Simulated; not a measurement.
Task: The table gives one normalised radial function P(r) = r R(r) of Ds in [Rn] 5f14 6d9 7s1 (r in bohr). Calculated with a radial shooting solver on a logarithmic mesh with Libxc functionals: scalar-relativistic Kohn-Sham, LDA (Slater exchange, Perdew-Zunger correlation), spin-polarised, spherical densities, finite nucleus; open shells are filled with parallel spins first (spin-orbit coupling, left out, can overturn this in heavy ions); Fermi nuclear charge, rms radius 6.05 fm (estimated from 0.836 A^(1/3) + 0.57 fm).

| r | P |
|---|---|
| 0.0004582 | 0.0017 |
| 0.000626 | 0.0027 |
| 0.0008552 | 0.0043 |
| 0.001168 | 0.0069 |
| 0.001596 | 0.0111 |
| 0.002198 | 0.0179 |
| 0.003003 | 0.0282 |
| 0.004102 | 0.0440 |
| 0.005604 | 0.0673 |
| 0.007656 | 0.1000 |
| 0.01046 | 0.1418 |
| 0.01429 | 0.1875 |
| 0.01952 | 0.2216 |
| 0.02667 | 0.2150 |
| 0.03673 | 0.1275 |
| 0.05018 | -0.0491 |
| 0.06855 | -0.2462 |
| 0.09365 | -0.2896 |
| 0.1279 | -0.0359 |
| 0.1748 | 0.3416 |
| 0.2388 | 0.3406 |
| 0.3262 | -0.2070 |
| 0.4457 | -0.5970 |
| 0.6137 | -0.1002 |
| 0.8384 | 0.7691 |
| 1.145 | 1.0836 |
| 1.565 | 0.7547 |
| 2.138 | 0.3126 |
| 2.921 | 0.0766 |
| 3.99 | 0.0101 |
| 5.451 | 0.0006 |
| 7.447 | 0.0000 |

Which n and l does it have? It may be an empty orbital.

Result: n = 6, l = 1: the number of nodes gives n - l - 1 = 4, the rise at small r (about r^(l+1), flatter next to the nucleus through relativity) gives l, and the extent must fit the shell. The curve is that of 6p up; the table hardly tells the two spins apart. 6p up: eigenvalue -53.208 eV, 4 radial nodes at r = 0.0465, 0.132, 0.295, 0.636 bohr, <r> = 1.23 bohr, 90 % of the charge inside 1.76 bohr.

Time and hardware: the run behind this took 0.4 s of wall time on one thread (processor not recorded).
